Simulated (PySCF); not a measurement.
Structure problem from calculated spectra and properties.

Formula: C12H27P.

* NMR, other nuclei: isotropic shieldings of nuclei other than C and H, by class: 382 (1 P) ppm [GIAO PBE0/pcSseg-1]
* 1H NMR: chemical shifts (computed TMS as zero) by class: 1.30 (3 H), 1.03 (18 H), 0.96 (6 H) ppm [GIAO PBE0/pcSseg-1]
* Dipole: 1.06 D [CAM-B3LYP/def2-SVPD]
* 13C NMR: chemical shifts (computed TMS as zero) by class: 42.5 (3 C), 26.8 (3 C), 25.8 (6 C) ppm [GIAO PBE0/pcSseg-1]
* UV, first state: lowest singlet excitation: 6.31 eV (196 nm, f = 0.263 summed over 2 states within 0.01 eV) [TDDFT CAM-B3LYP/def2-SVPD]
* Rotational structure: rotational constants A, B, C: 0.511, 0.503, 0.306 GHz [PBE0-D3(BJ)/def2-SVP]

The electronic properties come from PySCF, for the isolated species, density fitting. Levels stand in brackets. The structure is a single PBE0-D3(BJ)/def2-SVP conformer in the gas phase; no vibrational or solvent corrections. NMR values are class means; diastereotopic atoms form classes of their own.

Question: What is the compound? Reason from the data.

Answer: Numbering: `[CH3:1][CH:2]([CH3:3])[CH2:4][P:5]([CH2:6][CH:7]([CH3:8])[CH3:9])[CH2:10][CH:11]([CH3:12])[CH3:13]`. 12 carbons fall into 3 classes; from least to most shielded: sp3 carbon bound to phosphorus [C4/C6/C10] (42.5 ppm, 3 C), sp3 CH carbon [C2/C7/C11] (26.8 ppm, 3 C), methyl carbon [C1/C3/C8/C9/C12/C13] (25.8 ppm, 6 C, up to 3.9 ppm apart in this geometry). Hydrogen classes from least to most shielded: 3 H on 3 sp3 CH carbons, C2/C7/C11 (1.30 ppm), 18 H on 6 methyl carbons, C1/C3/C8/C9/C12/C13 (1.03 ppm, a mean of values up to 1.6 ppm apart in this geometry), 6 H on 3 like atoms (sp3 carbon bound to phosphorus), C4/C6/C10 (0.96 ppm). The other shieldings belong to: 382 ppm, phosphine phosphorus [P5]. By its constants the optimised geometry is a nearly oblate symmetric top. Structure: `CC(C)CP(CC(C)C)CC(C)C`. Computed isomers that give other values at the same levels: `CC(C)(C)P(C(C)(C)C)C(C)(C)C` (rotational constant A: 0.723 GHz; this holds for the one conformer computed); `CC[C@H](C)P([C@@H](C)CC)[C@@H](C)CC` (rotational constant A: 0.744 GHz; this holds for the one conformer computed); `CCCCP(CC(C)C)C(C)(C)C` (rotational constant A: 0.660 GHz; this holds for the one conformer computed). The assignments are read from this structure; whether some other isomer fits the data as well wasn't checked.

Wall time of the runs with 40 atoms in the input: PBE0/pcSseg-1 NMR shielding, 3.1 min; TDDFT CAM-B3LYP/def2-SVPD, 11 min; PBE0-D3(BJ)/def2-SVP geometry optimisation (4 runs), 6 to 14 min each. They ran on one thread of Arm Neoverse V1 or Intel Xeon 6975P-C. This isn't a like-for-like benchmark. The hosts were shared with other jobs, which can slow a run.
